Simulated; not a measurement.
Problem. Pa IV, 88 electrons, occupied as [Rn] 5f2 (the NIST ground configuration). All-electron calculation, scalar-relativistic Kohn-Sham, Slater X-alpha with alpha = 0.667, spin-polarised, spherical densities, point nucleus; open shells are filled with parallel spins first (spin-orbit coupling, left out, can overturn this in heavy ions). Program: a radial shooting solver on a logarithmic mesh with Libxc functionals. Some entries of the table are withheld. Estimate them.

orbital,occ.,eigenvalue (eV),<r> (bohr),<r^2> (bohr^2)
1s down,1,-112990.1,0.01387,0.0002697
1s up,1,-112990.0,0.01387,0.0002697
2s up,1,-21055.13,0.05825,0.004038
2s down,1,-21055.13,0.05825,0.004037
2p up,3,-17556.55,0.05414,0.003593
2p down,3,-17556.55,0.05414,0.003593
3s up,1,-5310.124,0.1503,0.02587
3s down,1,-5309.967,0.1503,0.02587
3p up,3,-4336.829,0.1543,0.02765
3p down,3,-4336.667,0.1543,0.02765
3d up,5,-3479.591,0.1403,0.02300
3d down,5,-3479.463,0.1403,0.02300
4s up,1,-1357.183,0.3260,0.1199
4s down,1,-1357.063,0.3260,0.1199
4p up,3,-1039.234,0.3509,0.1398
4p down,3,-1039.123,0.3509,0.1398
4d up,5,-715.1280,0.3645,0.1529
4d down,5,-715.0069,0.3645,0.1529
4f up,7,-369.5668,0.3624,0.1540
4f down,7,-369.3938,0.3623,0.1540
5s up,1,-315.5305,0.6818,0.5196
5s down,1,-314.9099,0.6812,0.5186
5p up,3,-217.7952,0.7686,0.6630
5p down,3,-216.9704,0.7676,0.6613
5d up,5,-114.2331,0.9083,(1)
5d down,5,-113.1641,0.9066,(2)
6s up,1,-67.2120,1.501,2.511
6s down,1,-65.9215,1.504,2.524
6p up,3,-43.4831,(3),3.732
6p down,3,-42.3880,(4),3.775
5f up,2,-23.4775,1.493,2.708
5f down,0,-22.2692,1.509,2.779

Solution. 
(1) 5d up <r^2> (bohr^2): 0.9373
(2) 5d down <r^2> (bohr^2): 0.9340
(3) 6p up <r> (bohr): 1.826
(4) 6p down <r> (bohr): 1.836

The run behind this took 0.75 s (wall time) on one thread (processor not recorded).
